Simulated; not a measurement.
`C[Se][InH][F]` + H₂ → `C[Se][InH2]` + H–F at 298.15 K and 1 bar (hydrogenolysis of the In–F bond).

Computed with an electronic-structure code on PBE0-D4/def2-TZVP structures; ΔE is electronic, products minus reactants. CBS: MP2 limit from def2 TZ/QZ plus the TZ coupled-cluster correction, frozen cores. This one scheme is used for every species. Elements past krypton have def2 core potentials. For In, Se outer-core shells are correlated without core-valence functions, which leaves a few kJ/mol of doubt a bond. Scalar relativity is left out up to krypton. One conformer a species, not always the lowest.

```json
{"species": "`C[Se][InH][F]`", "CCSD(T)/CBS energy (Eh)": "-2730.82981", "H − E (kJ/mol)": "142.2", "S (J/(mol·K))": "370.5"}
{"species": "H₂", "CCSD(T)/CBS energy (Eh)": "-1.17544", "H − E (kJ/mol)": "35.1", "S (J/(mol·K))": "130.4"}
{"species": "`C[Se][InH2]`", "CCSD(T)/CBS energy (Eh)": "-2631.58862", "H − E (kJ/mol)": "150.1", "S (J/(mol·K))": "350.1"}
{"species": "H–F", "CCSD(T)/CBS energy (Eh)": "-100.39570", "H − E (kJ/mol)": "33.5", "S (J/(mol·K))": "173.6"}
```

H − E and S are ideal-gas, rigid-rotor, harmonic terms from PBE0-D4/def2-TZVP, for one conformer and one mirror image of each species. For small species the MP2-based limit differs from directly extrapolated CCSD(T) by up to some mEh (0.8 for H₂); such offsets cancel only in part. 1 Eh = 2625.50 kJ/mol, R = 8.31446 J/(mol·K).

Problem. By hand: ΔE, ΔH, ΔS and ΔG.

Solution. ΔE = (-2631.58862) + (-100.39570) − (-2730.82981) − (-1.17544) = 0.02093 Eh = 55.0 kJ/mol. Δ(H − E) = 150.1 + 33.5 − 142.2 − 35.1 = 6.3, so ΔH = 61.3 kJ/mol. ΔS = 350.1 + 173.6 − 370.5 − 130.4 = 22.8 J/(mol·K). ΔG = 61.3 − 298.15 × (22.8)/1000 = 54.5 kJ/mol.

Problem. By hand: the equilibrium constant, and the temperature at which ΔG would vanish if ΔH and ΔS stayed fixed.

Solution. log₁₀ K = −ΔG/(RT ln 10) = -9.5. ΔG = 0 at ΔH/ΔS = 2689 K, far beyond where these terms or the molecules hold.

ΔH outweighs TΔS. A doubt of 5 kJ/mol in ΔE shifts log₁₀ K by 0.9 here. Other conformers and mirror images would add mixing entropy, several J/(mol·K) or more a flexible species. Modes under 60 cm⁻¹, often nearly free rotors, make the harmonic entropy too high. These are equilibria of isolated gas molecules and say nothing of rates. Largest T1 diagnostic: 0.014 (customary marks: 0.02 for closed shells, 0.045 for open ones).

Wall times of runs on species here (2 to 8 atoms): PBE0-D4/def2-TZVP vibrational analysis (4 runs), 0.15 s to 7.5 min each; PBE0-D4/def2-TZVP relaxation (4 runs), 0.15 s to 6.5 min each. They ran on 2 to 4 threads of AMD EPYC or Arm Neoverse V1 (where recorded). Some hosts were shared, and the program was a development build.
